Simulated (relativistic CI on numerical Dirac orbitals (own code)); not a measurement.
**At20+: computed level list**

Computed by Dirac-Coulomb-Breit CI, separate exchange-only KLI orbitals for each configuration, model QED, unscaled Slater integrals (own radial code, finite nucleus).

Configuration list (outside the closed core [Kr] 4d10): 4f14 5s2 5p3, 4f14 5s 5p4, 4f14 5s2 5p2 5d, 4f14 5s 5p3 5d, 4f14 5s2 5p2 5f, 4f13 5s2 5p4, 4f14 5s 5p3 5f, 4f14 5s2 5p2 5g, 4f14 5s2 5p2 6s, 4f14 5p4 5d, 4f14 5p5, 4f13 5p6, 4f14 5s2 5p 5d2, 4f14 5s2 5d3, 4f14 5s 5p 5d3, 4f14 5s2 5d2 5f, 4f14 5s 5p 5d2 5f, 4f14 5s2 5p 5f2, 4f14 5s2 5d 5f2, 4f14 5s 5p 5d 5f2, 4f14 5s2 5f3, 4f14 5s 5p 5f3. Double excitations out of closed p, d and f shells are left out; levels of such configurations are missing from the list, as are those of other unlisted configurations, and high levels can miss mixing partners. These lack a partner that the ground configuration has and come out too high: 4f14 5s2 5p2 5g, 4f14 5s2 5p2 6s.

The lowest level is 4f14 5s2 5p3 2P°_3/2, with 45 % of that term; Hund's rules for 4f14 5s2 5p3 give 4S° with J = 3/2, of which the calculation keeps J, while another term leads.

```csv
No.,Configuration,Term,J,E (cm⁻¹),%,Next component (%)
1,4f14 5s2 5p3,2P°,3/2,0,45,28 4S°
2,4f14 5s2 5p3,4S°,3/2,278014,54,45 2D°
3,4f14 5s2 5p3,2D°,5/2,301808,99,1 4f14 5s 5p3 5d 2D°
4,4f14 5s2 5p3,2P°,1/2,331780,99,1 4f14 5s2 5p 5d2 2P°
5,4f14 5s2 5p3,2P°,3/2,614307,53,28 2D°
6,5p2(1S) 5d,2D,3/2,652761,35,34 4F
7,5s 5p4(3P),4P,5/2,683736,57,18 2D
8,5p2(1S) 5d,2D,5/2,755233,22,21 4D
9,5s 5p4(1S),2S,1/2,770397,53,34 4P
10,5s 5p4(1D),2D,3/2,779222,32,31 2P
11,5p2(3P) 5d,4F,3/2,935212,31,29 4D
12,5p2(3P) 5d,4F,5/2,936253,45,44 2F
13,5p2(3P) 5d,4D,1/2,937710,76,16 2P
14,5p2(1D) 5d,2G,7/2,958663,42,30 4F
15,5s 5p4(3P),4P,3/2,965906,46,24 4f14 5s2 5p2 5d 2P
16,5p2(3P) 5d,4D,7/2,989058,49,33 4F
17,5s 5p4(1D),2D,5/2,990154,29,24 4f14 5s2 5p2 5d 2D
18,5p2(1D) 5d,2G,9/2,1012950,58,42 4F
19,5p2(3P) 5d,4P,5/2,1020412,31,29 2D
20,5p2(1D) 5d,2P,1/2,1025419,39,28 4P
21,5p2(1D) 5d,2D,3/2,1025768,31,25 2P
22,5p2(3P) 5d,4D,3/2,1052840,28,23 4f14 5s 5p4 2D
23,5p2(1D) 5d,2S,1/2,1070630,36,20 4f14 5s 5p4 4P
24,5p2(3P) 5d,2F,5/2,1073357,32,26 4D
25,5p2(1D) 5d,2F,7/2,1074332,45,31 2G
26,4f13 5p4(3P),4G°,11/2,1084560,73,27 2H°
27,4f13 5p4(1D),2G°,9/2,1085019,49,38 4F°
28,4f13 5p4(1D),2F°,7/2,1087930,46,28 4D°
29,4f13 5p4(3P),2D°,3/2,1088299,63,20 2P°
30,5p2(1D) 5d,2P,3/2,1091746,38,36 2D
31,4f13 5p4(1D),2D°,5/2,1095253,46,26 4D°
32,5p2(1D) 5d,2D,5/2,1099318,40,25 4f14 5s 5p4 2D
33,5s 5p4(3P),2P,3/2,1122550,33,24 4f14 5s2 5p2 5d 2D
34,4f13 5p4(1S),2F°,7/2,1130129,70,12 4G°
35,4f13 5p4(1D),2F°,5/2,1134740,34,21 4D°
36,5p2(1D) 5d,2P,1/2,1137713,48,24 4f14 5s 5p4 2P
37,4f13 5p4(3P),4D°,3/2,1139450,51,27 2D°
38,4f13 5p4(3P),4D°,1/2,1140253,76,24 2P°
39,4f13 5p4(3P),2G°,9/2,1143536,42,30 4G°
40,4f13 5p4(1D),2G°,7/2,1146902,38,31 4F°
41,4f13 5p4(1S),2F°,5/2,1186270,68,21 4F°
42,5p2(1D) 5d,2S,1/2,1298894,30,21 4P
43,5p2(1D) 5d,2F,7/2,1301526,45,42 4D
44,5p2(1D) 5d,2P,1/2,1304895,59,22 4P
45,5p2(1D) 5d,2D,3/2,1305335,35,26 4P
```

Energies count from the lowest computed level; ° marks odd parity. Percentages are summed over parent terms; the parents shown are those of the largest component, closed shells are left out there.

The mean weight of the leading LS term, summed over parents, in these 45 levels is 48 %, and that of the leading jj configuration (from the same eigenvectors) 83 %, so jj coupling describes them better and the LS labels are nominal.

At this charge energies of transitions that change n are usually good to better than 1 %, and those within a shell (Δn = 0) to a few per cent.

LS names give the leading component of a level, which can be under half, so a name can repeat, a term be missing and a line seem to break the LS rules.

Cost: the run behind this took 5.5 s of wall time on one thread of Arm Neoverse N1. The host was shared with other jobs, which can slow a run.
